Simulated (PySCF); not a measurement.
## How methods differ on the ionisation energy of Ac⁶⁶⁺

Ac⁶⁶⁺ [Ar] 3d5 (6S) → Ac⁶⁷⁺ [Ar] 3d4 (5D), as a difference of total energies. Computed with PySCF 2.14 in an uncontracted even-tempered set (17 s from 20 bohr⁻², ratio 2.5; 13 p from 26 bohr⁻², ratio 2.5; 7 d from 26 bohr⁻², ratio 2.5; 4 f from 96 bohr⁻², ratio 2.7; 3 g from 140 bohr⁻², ratio 2.7), with the spin-free X2C one-electron Hamiltonian (Gaussian nucleus). Correlated levels: outer shells: [Ne] frozen; virtual orbitals above 40 to 60 times the deepest correlated orbital energy dropped. The calculations carry no spin-orbit coupling.

| method | ionisation energy (eV) |
| --- | --- |
| UHF | 7702.8 |
| LDA | 7696.5 |
| PBE | 7696.1 |
| PBE0 | 7698.3 |
| r2SCAN | 7699.4 |
| TPSS | 7694.7 |
| r2SCANh | 7699.9 |
| MP2 (outer shells) | 7703.1 |
| SCS-MP2 (outer shells) | 7702.5 |

Spin-orbit coupling is strong in these open shells (close to jj coupling). The scalar numbers leave it out and a first-order estimate fails, so it can dominate the gap to the real levels.

Breit and QED terms and the two-electron picture change are absent.

For comparison: 7600 ± 40 eV (theoretical estimate listed by NIST; NIST Atomic Spectra Database, ionization energies).
